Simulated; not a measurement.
Es10+, 89 electrons, occupied as [Hg] 5f7 6p2 (the NIST ground configuration).

All-electron calculation, scalar-relativistic Kohn-Sham, BLYP, spin-polarised, spherical densities, finite nucleus; open shells are filled with parallel spins first (spin-orbit coupling, left out, can overturn this in heavy ions); Fermi nuclear charge, rms radius 5.85 fm (estimated from 0.836 A^(1/3) + 0.57 fm). Program: a radial shooting solver on a logarithmic mesh with Libxc functionals.

Energy parts (hartree):
| part | energy |
|---|---|
| total | -33769.3785 |
| kinetic | 41043.5412 |
| electron-nucleus | -86178.5462 |
| Hartree | 11901.3229 |
| exchange-correlation | -535.6964 |

Orbitals (lengths in bohr, moments of r in powers of bohr; r(max) is where P^2 peaks):
orbital,occ.,eigenvalue (hartree),r(max),<r^4>,<1/r>
1s up,1,-5114.112,0.007065,1.312e-07,140.8
1s down,1,-5114.107,0.007065,1.312e-07,140.8
2s up,1,-989.0762,0.04297,0.00001728,33.26
2s down,1,-989.0720,0.04297,0.00001728,33.26
2p up,3,-800.0084,0.03756,0.00001707,26.56
2p down,3,-800.0027,0.03756,0.00001706,26.56
3s up,1,-259.9391,0.1223,0.0006077,12.16
3s down,1,-259.8898,0.1223,0.0006075,12.17
3p up,3,-208.3265,0.1269,0.0007701,10.31
3p down,3,-208.2741,0.1269,0.0007699,10.31
3d up,5,-168.4438,0.1042,0.0006013,9.474
3d down,5,-168.4017,0.1041,0.0006011,9.475
4s up,1,-73.33043,0.2712,0.01182,5.334
4s down,1,-73.29619,0.2713,0.01182,5.332
4p up,3,-56.51142,0.2935,0.01708,4.595
4p down,3,-56.48188,0.2935,0.01706,4.594
4d up,5,-41.32412,0.2959,0.02101,4.146
4d down,5,-41.29108,0.2960,0.02095,4.146
4f up,7,-25.87862,0.2533,0.02155,3.808
4f down,7,-25.82916,0.2535,0.02144,3.809
5s up,1,-21.35644,0.5529,0.1922,2.466
5s down,1,-21.20595,0.5518,0.1901,2.476
5p up,3,-15.95799,0.6179,0.3195,2.106
5p down,3,-15.77262,0.6164,0.3155,2.115
5d up,5,-10.73278,0.6873,0.5768,1.786
5d down,5,-10.51969,0.6850,0.5699,1.795
6s up,1,-7.54035,1.116,3.121,1.148
6s down,1,-7.31078,1.116,3.223,1.140
6p up,2,-5.95594,1.290,5.641,0.9706
5f up,7,-5.80951,0.8102,1.671,1.367
6p down,0,-5.75862,1.298,6.009,0.9544
5f down,0,-5.57707,0.8057,1.722,1.369

The highest occupied level is 5f up at -158.08 eV. For comparison, the ionisation energy in NIST's Atomic Spectra Database is 180 eV (theoretical). In exact Kohn-Sham theory the highest level is minus the ionisation energy, but local and semilocal functionals leave it too shallow, through self-interaction and a potential that decays too fast; potentials with the right tail come closer. The density falls to 0.001 e/bohr^3 at r = 2.58 bohr.

The run behind this took 0.41 s of wall time on one thread (processor not recorded).
